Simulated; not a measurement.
`C[Si@H]1[SiH2][C@H]1Cl` → `ClC1[SiH2][SiH2]1` + `[CH2]` (triplet)  (formal loss of a carbene)

Gas-phase electronic energies from the program, PBE0-D4/def2-TZVP geometries. CBS: MP2 limit from def2 TZ/QZ plus the TZ coupled-cluster correction, frozen cores. This one scheme is used for every species. DFT in def2-TZVPP. Triplets are unrestricted, without spin–orbit coupling. Close contacts that the SMILES don't draw, and that count in the energies: H···Si 1.62 Å in `C[Si@H]1[SiH2][C@H]1Cl`; H···Si 1.61 Å in `ClC1[SiH2][SiH2]1`.

Question: Is it downhill or uphill in electronic energy at CCSD(T)/CBS, and by how much? (Estimate.)

Answer: the program gave: Uphill: ΔE = +5.06 eV.

Question: What do these levels give: PBE-D4, ωB97X-V, B2PLYP, r2SCAN, HF/def2-TZVPP, MP2/def2-TZVPP, CCSD(T)/def2-TZVPP, HF/def2-QZVPP, MP2/def2-QZVPP, HF/CBS(def2), MP2/CBS(def2), CCSD/CBS(def2)? (An estimate is asked.)

Answer: Computed: PBE-D4 5.13, ωB97X-V 5.16, B2PLYP 4.94, r2SCAN 4.83, HF/def2-TZVPP 3.48, MP2/def2-TZVPP 5.09, CCSD(T)/def2-TZVPP 4.93, HF/def2-QZVPP 3.48, MP2/def2-QZVPP 5.17, HF/CBS(def2) 3.48, MP2/CBS(def2) 5.22, CCSD/CBS(def2) 4.94 eV.

Largest T1 diagnostic among the species: 0.015.

The D4 term adds +0.13 eV with B3LYP and +0.07 eV with PBE0; it sums over pairs of atoms, weighted by their polarisabilities, and B3LYP, whose exchange is more repulsive, gets the larger term. From PBE to PBE0 (25 % exact exchange), in def2-TZVPP and without D4, ΔE moves by −0.07 eV.

B3LYP here is the variant with VWN-RPA as its local correlation; programs differ in this.

Wall-clock times of runs on species here (3 to 12 atoms): PBE-D4/def2-TZVPP single point (3 runs), 0.5 to 4 s each on 2 to 4 threads; CCSD(T)/def2-QZVPP single point, 5.5 s on 2 threads; PBE0-D4/def2-TZVP relaxation (3 runs), 2.4 to 56 s each on 2 to 4 threads; CCSD(T)/def2-TZVPP single point (3 runs), 1 s to 4.4 min each on 2 to 4 threads. They ran on AMD EPYC 7R13 or Arm Neoverse V1. The hosts were shared, and the program was a development build.
